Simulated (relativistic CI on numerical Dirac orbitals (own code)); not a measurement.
**Sensitivity of the levels of Cf⁺ to α and to the nuclear radius**

Computed by Dirac-Coulomb-Breit CI, orbitals from a KLI potential per configuration, valence Slater integrals scaled by 0.85, P86 correlation energy added to each configuration, derivatives by finite differences, QED left out (own radial code, finite nucleus).

Configuration list (outside the closed core [Rn]): 5f10 7s, 5f9 7s2, 5f11, 5f10 8s, 5f9 8s2. The list is cut by size and lacks configurations that can hold low levels.

With x = (α/α₀)² − 1 an excitation energy changes as ω = ω₀ + qx; K = 2q/ω₀ is the relative enhancement. Terms are leading LS components, so labels can repeat. The field-shift factor is F = δν/δ⟨r²⟩ for the transition from the lowest level.

Lowest level 5f10 7s 6I_17/2.

```
           Level  ω₀ (cm⁻¹)  q (cm⁻¹)        K  F (GHz/fm²)
 5f10 7s 4I_15/2     1662.2      1560     1.88        -5.82
5f9 7s2 6H°_15/2     6729.3    -96210    -28.6          238
 5f10 7s 6I_15/2     9249.8      7832     1.69         2.58
 5f10 7s 6I_13/2    10039.5      8216     1.64         1.24
 5f10 7s 4G_11/2    10771.4     -1610   -0.299         1.67
  5f10 7s 2G_9/2    11749.7    -539.5  -0.0918        -1.68
 5f10 7s 4I_13/2    12679.3      5144    0.811        0.579
 5f10 7s 6I_11/2    12991.5      5657    0.871         1.22
  5f10 7s 4P_5/2    13270.2     -2703   -0.407         1.19
  5f10 7s 2D_3/2    13911.8     -2428   -0.349        -1.13
 5f9 7s2 4F°_9/2    14135.7    -98160    -13.9          240
5f9 7s2 6F°_11/2    14232.7    -95470    -13.4          240
5f9 7s2 6H°_13/2    14603.7    -88520    -12.1          242
```

Correlation outside the listed configurations is missing or only estimated: errors of thousands of cm⁻¹ between configurations and terms are usual at this charge. Rates and lifetimes follow the computed energies and can be off by large factors. The fine structure of a lone outer electron comes out too small, for d and f at times inverted, and misplaced configurations move strength between like terms.
